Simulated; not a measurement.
The gradient vanishes at this geometry of ScOF (point group Cs).

```xyz
3

Sc     0.0000    -0.5392     0.0963
O      0.0000     0.4167     1.4908
F      0.0000     0.3347    -1.5871
```
Charge 0, spin multiplicity 1.

Task: Minimum or saddle, according to PBE-D3(BJ)/def2-TZVP, restricted?

Result: Minimum. Harmonic wavenumbers (cm⁻¹): 197, 618, 941. The finite-difference Hessian keeps the D3 coordination weights fixed.
